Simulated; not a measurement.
Computed with an electronic-structure code on PBE0-D4/def2-TZVP structures; ΔE is electronic, products minus reactants. CCSD(T)/CBS adds triple-zeta CCSD(T) − MP2 to the extrapolated MP2 energy (def2 sets, frozen cores). Functionals use def2-TZVPP. def2 core potentials past Kr. For In outer-core shells are correlated without core-valence functions, which leaves a few kJ/mol of doubt a bond. One conformer a species, not always the lowest.

Reaction (cleavage of the Si–B bond): `BCB(N)[SiH3]` + `[OH][In]([OH])[SH]` → `[OH][In]([SH])[O][SiH3]` + `BCBN`

Task: Is it downhill or uphill in electronic energy at CCSD(T)/CBS, and by how much? (Best estimate.)

Result: Computed: Downhill: ΔE = -122.8 kJ/mol.

Task: What do these levels give: r2SCAN-D4, PBE0-D4, B2PLYP, BLYP, RPA@PBE/def2-TZVPP, MP2/def2-SVP? (Estimate.)

Result: the program gave: r2SCAN-D4 -115.2, PBE0-D4 -106.0, B2PLYP -126.2, BLYP -114.8, RPA@PBE/def2-TZVPP -120.3, MP2/def2-SVP -122.7 kJ/mol.

Task: What do rigid-rotor, harmonic-oscillator terms from PBE0-D4/def2-TZVP frequencies (298.15 K, 1 bar) make of the CCSD(T)/CBS value? (Best estimate.)

Result: Computed: ΔZPE = -0.3 kJ/mol, ΔH = -123.4 kJ/mol, ΔS = 8 J/(mol·K), ΔG = -125.7 kJ/mol. Modes under 50 cm⁻¹ make the entropy rough.

Largest T1 diagnostic among the species: 0.016.

From r2SCAN to r2SCAN0 (25 % exact exchange), in def2-TZVPP and without D4, ΔE moves by −5.4 kJ/mol. At CCSD(T), def2-SVP lies +6.2 kJ/mol from the extrapolated value and def2-TZVPP +1.2 kJ/mol.

Wall-clock times of runs on species here (7 to 14 atoms): PBE0-D4/def2-TZVPP single point (4 runs), 1.8 to 3 s each; CCSD(T)/def2-SVP single point (4 runs), 2.6 to 6.5 s each; PBE0-D4/def2-TZVP relaxation (4 runs), 16 to 85 s each; PBE0-D4/def2-TZVP vibrational analysis (4 runs), 67 s to 2.4 min each. They ran on 2 to 4 threads of various Arm Neoverse and Intel Xeon processors. The hosts were shared, so the times are rough. The program was a development build.
